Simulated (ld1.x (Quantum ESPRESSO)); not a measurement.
# Re (Z = 75): excitation energies, all-electron against TM

| Item | Value |
| --- | --- |
| Element | Re (Z = 75) |
| Generator | ld1.x (Quantum ESPRESSO) 7.5 |
| Type | norm-conserving Troullier–Martins (Kleinman–Bylander form) |
| Functional | LDA (PZ) |
| Relativity | scalar-relativistic |
| Frozen core | [Kr] 4d10 |
| Valence charge | 29 |
| Reference configuration | 4f14 5s2 5p6 5d4 6s0 6p0 (charge +3) |
| Partial waves | 5s (bound): rc 1.15 bohr; 5p (bound): rc 2.05 bohr; 5d (bound): rc 1.85 bohr; 4f (bound): rc 1.00 bohr |
| Local potential | all-electron potential smoothed inside 0.80 bohr (lloc = -1) |
| Core correction | a·sin(br)/r model core inside 0.95 bohr |

Energies are relative to the spin-unpolarised reference configuration 4f14 5s2 5p6 5d4 6s0 6p0; without spin polarisation the order of configurations can differ from experiment. Spin-polarised rows fill each open shell by Hund’s rule, majority spin first. Not all tests gave a result: 6 of 9 tests not solved or not reliable. Left out of the table: 4f14 5s2 5p6 5d5 6s2 6p0 (solver errors, printed error -10764 eV); 4f14 5s2 5p6 5d5 6s1 6p0 (solver errors, printed error -3.7 eV); 4f14 5s2 5p6 5d5 6s1 6p1 (solver errors, printed error -10787 eV); 4f14 5s2 5p6 5d5 6s1.5 6p0 (solver errors, printed error -8.1 eV); 4f14 5s1 5p6 5d5 6s2 6p0 (solver errors, printed error -15.9 eV); 4f14 5s2 5p6 5d5 6s2 6p0 (spin-polarised) (solver errors, printed error -10773 eV). The frozen-core shift is the all-electron ΔE with the core orbitals held at their reference shape minus the fully relaxed ΔE.

```tsv
valence configuration	charge	ΔE all-electron (eV)	error AE − PS (meV)	frozen-core shift (meV)
4f14 5s2 5p6 5d5 6s0 6p0	+2	-27.445	+7.5	-2.1
4f14 5s2 5p6 5d3 6s0 6p0	+4	39.682	-6.8	+5.5
4f14 5s2 5p6 5d4 6s0 6p0 (spin-polarised)	+3	-2.607	+40	+0.1
```

A variational frozen-core shift is positive and of second order in the change. This column holds negative values, so the frozen-core run of ld1.x carries numerical noise or an error of first order here, and the column gives no more than the rough size of the effect.

Note: ghost states, extra bound levels that the all-electron valence spectrum of the same l lacks: s at -519.7 eV, p at -119.2 eV. A true bound ghost makes a file unfit for plane-wave use.

The run behind this took 8.9 s of wall time on one thread (processor not recorded).
